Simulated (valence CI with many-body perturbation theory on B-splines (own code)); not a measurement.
# E1 transitions of Rn54+

Method: configuration interaction combined with many-body perturbation theory (CI+MBPT): four valence electrons over a frozen Dirac-Fock core [Ar] 3d10, a basis of 11 s, 11 p, 9 d, 7 f, 5 g, 2 h, 1 i functions for each j, with the one-electron correlation potential Σ1 (screened to all orders), the two-electron term Σ2, the three-electron term Σ3, Breit, model QED; selected single and double excitations, second order for the rest (own B-spline code, finite nucleus).

No measured spectrum was set against this ion. As an estimate, large intervals hold to a few tenths of a per cent, small ones and those within an open d or f shell to about a per cent.

Lines 51 to 100 of 256 in falling wavelength, among levels below 840.90 eV, chosen from the strongest by gf and those to the six lowest levels. Wavelengths and rates use the calculated energies. Electric multipoles are in the length gauge, E1 and E2 with the static RPA response of the core. Weak lines are less certain than strong ones. Lines between different terms over intervals too small for the method are left out, as are lines whose strength nearly cancels. The highest levels of a list are the least certain.

Levels are named by their leading jj configuration (3d3/2^4 stands for four electrons in 3d with j = 3/2), which in mixed levels can hold well under half, so a name can repeat and another be missing. Letters in brackets count levels of one name in rising energy.

| λ vac (nm) | Upper | Lower | A (s⁻¹) | S (a.u.) with core polarisation | S without |
| --- | --- | --- | --- | --- | --- |
| 8.542 | (4s 4p1/2 4p3/2 4d3/2) J=1 [d] | (4s^2 4p3/2 4d3/2) J=2 | 2.59e+10 | 2.39e-02 | 2.52e-02 |
| 8.528 | (4s 4p1/2 4p3/2 4d5/2) J=3 [c] | (4s^2 4p3/2 4d5/2) J=4 | 3.74e+10 | 8.02e-02 | 8.47e-02 |
| 8.491 | (4s 4p1/2 4p3/2^2) J=1 [b] | (4s^2 4p3/2^2) J=2 | 2.74e+10 | 2.49e-02 | 2.63e-02 |
| 8.464 | (4p1/2^2 4p3/2^2) J=2 | (4s 4p1/2 4p3/2^2) J=3 | 8.12e+10 | 1.21e-01 | 1.28e-01 |
| 8.442 | (4s 4p1/2^2 4p3/2) J=1 | (4s^2 4p1/2 4p3/2) J=1 | 1.72e+10 | 1.53e-02 | 1.61e-02 |
| 8.429 | (4s 4p1/2 4p3/2 4d5/2) J=4 [c] | (4s^2 4p3/2 4d5/2) J=4 | 1.77e+10 | 4.71e-02 | 4.97e-02 |
| 8.371 | (4s 4p1/2 4p3/2 4d3/2) J=2 [d] | (4s^2 4p3/2 4d3/2) J=3 | 4.55e+10 | 6.58e-02 | 6.95e-02 |
| 7.872 | (4p1/2^2 4p3/2^2) J=2 | (4s 4p1/2 4p3/2^2) J=2 [a] | 2.44e+10 | 2.93e-02 | 3.10e-02 |
| 6.911 | (4s 4p1/2^2 4d3/2) J=1 | (4s 4p1/2^2 4p3/2) J=1 | 3.64e+10 | 1.78e-02 | 1.87e-02 |
| 6.854 | (4s 4p1/2 4p3/2 4d3/2) J=2 [a] | (4s 4p1/2 4p3/2^2) J=3 | 2.62e+10 | 2.08e-02 | 2.19e-02 |
| 6.744 | (4s 4p1/2^2 4d5/2) J=3 | (4s^2 4p1/2 4d3/2) J=2 | 4.11e+07 | 4.35e-05 | 4.54e-05 |
| 6.733 | (4s 4p1/2^2 4d3/2) J=2 | (4s 4p1/2^2 4p3/2) J=1 | 3.77e+09 | 2.84e-03 | 3.00e-03 |
| 6.721 | (4s 4p1/2 4p3/2 4d3/2) J=3 [a] | (4s 4p1/2 4p3/2^2) J=3 | 1.36e+10 | 1.42e-02 | 1.49e-02 |
| 6.702 | (4s 4p1/2 4p3/2 4d3/2) J=2 [b] | (4s 4p1/2 4p3/2^2) J=2 [b] | 2.78e+10 | 2.07e-02 | 2.17e-02 |
| 6.502 | (4s^2 4p1/2 4d3/2) J=2 | (4s^2 4p1/2 4p3/2) J=2 | 2.81e+10 | 1.90e-02 | 2.00e-02 |
| 6.399 | (4s 4p1/2^2 4d5/2) J=2 | (4s^2 4p1/2 4d3/2) J=2 | 1.92e+09 | 1.24e-03 | 1.31e-03 |
| 6.326 | (4s^2 4p1/2 4d3/2) J=2 | (4s^2 4p1/2 4p3/2) J=1 | 2.07e+09 | 1.29e-03 | 1.35e-03 |
| 6.278 | (4s 4p1/2^2 4d3/2) J=1 | (4s 4p1/2^2 4p3/2) J=2 | 1.11e+10 | 4.06e-03 | 4.27e-03 |
| 6.131 | (4s 4p1/2^2 4d3/2) J=2 | (4s 4p1/2^2 4p3/2) J=2 | 4.39e+10 | 2.50e-02 | 2.62e-02 |
| 5.789 | (4s^2 4p1/2 4d3/2) J=1 | (4s^2 4p1/2 4p3/2) J=2 | 2.17e+07 | 6.24e-06 | 7.52e-06 |
| 5.683 | (4s 4p1/2^2 4f5/2) J=3 | (4s 4p1/2^2 4d5/2) J=3 | 2.09e+10 | 1.33e-02 | 1.39e-02 |
| 5.650 | (4s^2 4p1/2 4d3/2) J=1 | (4s^2 4p1/2 4p3/2) J=1 | 2.17e+10 | 5.80e-03 | 6.07e-03 |
| 5.479 | (4s 4p1/2^2 4f7/2) J=3 | (4s 4p1/2^2 4d5/2) J=2 | 2.57e+11 | 1.46e-01 | 1.52e-01 |
| 5.412 | (4s^2 4p1/2 4f7/2) J=3 | (4s^2 4p1/2 4d5/2) J=3 | 2.56e+10 | 1.40e-02 | 1.46e-02 |
| 5.406 | (4s^2 4p1/2 4f7/2) J=4 | (4s^2 4p1/2 4d5/2) J=3 | 2.53e+11 | 1.77e-01 | 1.85e-01 |
| 5.400 | (4s 4p1/2 4p3/2 4d5/2) J=1 [a] | (4s 4p1/2 4p3/2^2) J=1 [b] | 7.42e+10 | 1.73e-02 | 1.81e-02 |
| 5.385 | (4s^2 4p1/2 4f7/2) J=3 | (4s^2 4p1/2 4d5/2) J=2 | 3.06e+11 | 1.65e-01 | 1.72e-01 |
| 5.339 | (4s 4p1/2^2 4f7/2) J=4 | (4s 4p1/2^2 4d5/2) J=3 | 2.54e+11 | 1.72e-01 | 1.79e-01 |
| 5.291 | (4s 4p1/2 4p3/2 4d5/2) J=2 [b] | (4s 4p1/2 4p3/2^2) J=2 [b] | 1.44e+11 | 5.27e-02 | 5.52e-02 |
| 5.250 | (4s 4p1/2^2 4f7/2) J=3 | (4s 4p1/2^2 4d5/2) J=3 | 2.61e+10 | 1.30e-02 | 1.37e-02 |
| 5.247 | (4s 4p1/2 4p3/2 4d5/2) J=2 [b] | (4s 4p1/2 4p3/2^2) J=1 [a] | 4.74e+10 | 1.69e-02 | 1.77e-02 |
| 5.140 | (4s 4p1/2 4p3/2 4d5/2) J=1 [b] | (4s 4p1/2 4p3/2^2) J=1 [b] | 9.70e+10 | 1.95e-02 | 2.04e-02 |
| 5.108 | (4s 4p1/2 4p3/2 4d5/2) J=1 [a] | (4s 4p1/2 4p3/2^2) J=0 | 1.44e+11 | 2.85e-02 | 2.98e-02 |
| 5.105 | (4s 4p1/2^2 4d5/2) J=2 | (4s 4p1/2^2 4p3/2) J=1 | 3.81e+11 | 1.25e-01 | 1.31e-01 |
| 5.102 | (4s 4p1/2 4p3/2 4d5/2) J=1 [b] | (4s 4p1/2 4p3/2^2) J=2 [b] | 8.55e+10 | 1.68e-02 | 1.76e-02 |
| 5.082 | (4s 4p1/2 4p3/2 4d5/2) J=3 [a] | (4s 4p1/2 4p3/2^2) J=3 | 1.05e+11 | 4.77e-02 | 4.99e-02 |
| 5.059 | (4s^2 4p3/2 4d5/2) J=2 | (4s^2 4p3/2^2) J=2 | 3.38e+11 | 1.08e-01 | 1.13e-01 |
| 5.011 | (4s^2 4p1/2 4d5/2) J=2 | (4s^2 4p1/2 4p3/2) J=2 | 7.71e+10 | 2.39e-02 | 2.51e-02 |
| 5.000 | (4s 4p1/2 4p3/2 4d5/2) J=2 [a] | (4s 4p1/2 4p3/2^2) J=2 [a] | 3.54e+11 | 1.09e-01 | 1.15e-01 |
| 4.988 | (4s 4p1/2 4p3/2 4d5/2) J=1 [c] | (4s 4p1/2 4p3/2^2) J=1 [b] | 7.96e+10 | 1.46e-02 | 1.53e-02 |
| 4.988 | (4s^2 4p1/2 4d5/2) J=3 | (4s^2 4p1/2 4p3/2) J=2 | 4.61e+11 | 1.98e-01 | 2.07e-01 |
| 4.970 | (4s 4p1/2 4p3/2 4d5/2) J=0 | (4s 4p1/2 4p3/2^2) J=1 [b] | 6.00e+11 | 3.63e-02 | 3.81e-02 |
| 4.969 | (4s 4p1/2 4p3/2 4d5/2) J=3 [b] | (4s 4p1/2 4p3/2^2) J=3 | 2.79e+11 | 1.18e-01 | 1.24e-01 |
| 4.958 | (4s 4p1/2 4p3/2 4d5/2) J=2 [c] | (4s 4p1/2 4p3/2^2) J=1 [b] | 8.69e+10 | 2.61e-02 | 2.74e-02 |
| 4.938 | (4s 4p1/2^2 4d5/2) J=3 | (4s 4p1/2^2 4p3/2) J=2 | 4.64e+11 | 1.93e-01 | 2.02e-01 |
| 4.923 | (4s 4p1/2 4p3/2 4d5/2) J=2 [c] | (4s 4p1/2 4p3/2^2) J=2 [b] | 1.18e+11 | 3.48e-02 | 3.65e-02 |
| 4.913 | (4s 4p1/2 4p3/2 4d5/2) J=1 [c] | (4s 4p1/2 4p3/2^2) J=1 [a] | 5.93e+11 | 1.04e-01 | 1.09e-01 |
| 4.913 | (4s 4p1/2 4p3/2 4d5/2) J=4 [b] | (4s 4p1/2 4p3/2^2) J=3 | 3.41e+11 | 1.80e-01 | 1.88e-01 |
| 4.906 | (4s^2 4p1/2 4d5/2) J=2 | (4s^2 4p1/2 4p3/2) J=1 | 5.55e+11 | 1.62e-01 | 1.70e-01 |
| 4.905 | (4s 4p1/2 4p3/2 4d5/2) J=2 [b] | (4s 4p1/2 4p3/2^2) J=3 | 1.43e+11 | 4.16e-02 | 4.37e-02 |

Cost: the calculation behind this took 2.7 min on one thread of Intel Xeon 6975P-C (Granite Rapids). The host was shared with other jobs, which can slow a run.
